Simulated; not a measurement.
Reactions of `OC(O)(F)N[SiH3]`.

Calculated with an electronic-structure code (gas phase, PBE0-D4/def2-TZVP geometries, no zero-point term in ΔE). CBS: MP2 limit from def2 TZ/QZ plus the TZ coupled-cluster correction, frozen cores. This one scheme is used for every species. For Ga outer-core shells are correlated without core-valence functions, which leaves a few kJ/mol of doubt a bond. Scalar relativity is left out up to krypton. Each species was taken in one conformer, which may not be the lowest.

(1) Order these by ΔE at CCSD(T)/CBS, lowest first. (Best estimate.)
A. `OC(O)(F)N[SiH3]` + H₂ → `OC(O)F` + `N[SiH3]`
B. `OC(O)(F)N[SiH3]` + `N[SiH3]` → `[SiH3]N[SiH3]` + `NC(O)(O)F`
C. `OC(O)(F)N[SiH3]` + `C=[CH][GaH2]` → `[SiH3]/C=[CH]\[GaH2]` + `NC(O)(O)F`

Largest T1 diagnostic: 0.013, for `[SiH3]/C=[CH]\[GaH2]`.

Results:

(1) A (-8.3 kcal/mol), B (-3.2 kcal/mol), C (+10.5 kcal/mol).

Wall times of runs on species here: PBE0-D4/def2-TZVP vibrational analysis (7 runs), 0.15 s to 2.8 min each. They ran on 2 to 4 threads of various AMD EPYC and Arm Neoverse processors (where recorded). Some shared hosts; development build.
